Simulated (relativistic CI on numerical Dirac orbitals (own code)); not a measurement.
Fr⁶⁷⁺: q coefficients and field-shift factors

Computed by Dirac-Coulomb-Breit CI, KLI orbitals optimised for each configuration, derivatives by finite differences, unscaled Slater integrals, QED left out (own radial code, finite nucleus).

CI space (outside the closed core [Ne]): 3s²3p⁶3d², 3s²3p⁵3d³, 3s3p⁶3d³, 3s²3p⁶3d4s, 3s²3p⁶3d4p, 3s²3p⁶4s². Double excitations out of closed p, d and f shells are left out; levels of such configurations are missing from the list, as are those of other unlisted configurations, and high levels can miss mixing partners.

With x = (α/α₀)² − 1 an excitation energy changes as ω = ω₀ + qx; K = 2q/ω₀ is the relative enhancement. Terms are leading LS components, so labels can repeat. The field-shift factor is F = δν/δ⟨r²⟩ for the transition from the lowest level.

Lowest level 3s²3p⁶3d² ³F2.

```csv
Level,ω₀ (cm⁻¹),q (cm⁻¹),F (GHz/fm²)
3s²3p⁶3d² ³P0,249413,29460,2.96
3s²3p⁶3d² ³F3,1264520,1.336e+06,68.4
3s²3p⁶3d² ³P2,1370192,1.338e+06,66.8
3s²3p⁶3d² ¹G4,1403550,1.331e+06,69.3
3s²3p⁶3d² ³P1,1425039,1.355e+06,66.9
3s²3p⁶3d² ³F4,2609044,2.668e+06,136
3s²3p⁶3d² ¹D2,2700188,2.685e+06,135
3s²3p⁵3d³ ³D°2,2748803,245300,67.6
3s²3p⁵3d³ ⁵D°1,2813108,274000,69
3s²3p⁵3d³ ³P°0,2843971,258500,68.8
3s²3p⁵3d³ ³F°3,2850619,236300,68.2
3s²3p⁶3d² ¹S0,2949757,2.689e+06,140
3s²3p⁵3d³ ⁵F°3,3916554,1.567e+06,134
3s²3p⁵3d³ ⁵G°4,3973221,1.561e+06,135
3s²3p⁵3d³ ⁵S°2,3990723,1.571e+06,134
3s²3p⁵3d³ ⁵D°2,4026765,1.588e+06,135
3s²3p⁵3d³ ⁵D°1,4039763,1.579e+06,133
3s²3p⁵3d³ ³H°6,4049866,1.523e+06,135
3s²3p⁵3d³ ³G°5,4052794,1.547e+06,136
3s²3p⁵3d³ ³G°3,4065858,1.565e+06,135
3s²3p⁵3d³ ⁵D°0,4066457,1.57e+06,134
3s²3p⁵3d³ ³F°4,4072700,1.554e+06,135
3s²3p⁵3d³ ³G°4,4134529,1.555e+06,136
```

At this charge energies of transitions that change n are usually good to better than 1 %, and those within a shell (Δn = 0) to a few per cent.

Question: Which transition from the lowest level has the largest |K|?

Answer: 3s²3p⁶3d² ³F3 at 1264520 cm⁻¹, K = 2.11.
